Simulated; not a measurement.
C3H7O2, charge -1, singlet, geometry from GFN2-xTB (a state made from the parent by changing its charge) (a gas-phase anion, which may not be bound at this level); MP2/def2-SVP run with an electronic-structure code.

Input for the program:
Input:
```yaml
crystal:
  periodic: [false, false, false]
  atoms:
    - {symbol: C, position_ang: [1.16148178, 1.07440931, -0.01354193]}
    - {symbol: C, position_ang: [0.58090193, -0.37898641, 0.11992827]}
    - {symbol: O, position_ang: [0.95245009, -1.03689518, 1.18436146]}
    - {symbol: C, position_ang: [-0.99023775, -0.23630440, 0.04919814]}
    - {symbol: O, position_ang: [-1.46724584, 0.33697079, -1.17264370]}
    - {symbol: H, position_ang: [0.90045085, 1.65004019, 0.87414380]}
    - {symbol: H, position_ang: [2.24706218, 1.02474447, -0.08483372]}
    - {symbol: H, position_ang: [0.76101945, 1.56673367, -0.89947361]}
    - {symbol: H, position_ang: [0.85550716, -0.89054420, -0.87139428]}
    - {symbol: H, position_ang: [-1.31548879, 0.37882895, 0.90120237]}
    - {symbol: H, position_ang: [-1.41362368, -1.24223813, 0.17707521]}
    - {symbol: H, position_ang: [-2.42943692, 0.35711934, -1.12396889]}
basis:
  gaussian:
    orbitals: def2-SVP
total_charge: -1
magnetization: {spin_polarized: false}
correlation: {method: mp2}
```

What the program printed (banner, timings and long lists left out):

```
Functional definition: HF
1062 factors; integrals over basis functions are off by at most 1.4e-3 eV
mean field evaluation 1: about -7265.2854 eV, gradient 3.8e1 eV
mean field evaluation 2: about -7265.4163 eV, gradient 3.8e1 eV
mean field evaluation 4: about -7268.8557 eV, gradient 4.8e0 eV
mean field evaluation 8: about -7268.9188 eV, gradient 8.3e-2 eV
mean field -7268.91879833 eV, -267.1278387885 hartree, gradient 2.0e-6 eV, S^2 0.000000; 0 other end points of the search recorded, 0 dependent functions left out
5 core orbitals not correlated
reference -7268.91879833 eV, -267.1278387885 hartree; 16, 16 occupied and 84, 84 virtual orbitals, 1062 factors
second order -21.95769825 eV of doubles, -0.00000000 eV of singles
Total energy: -7290.87649658 eV, -267.9347693155 hartree
```
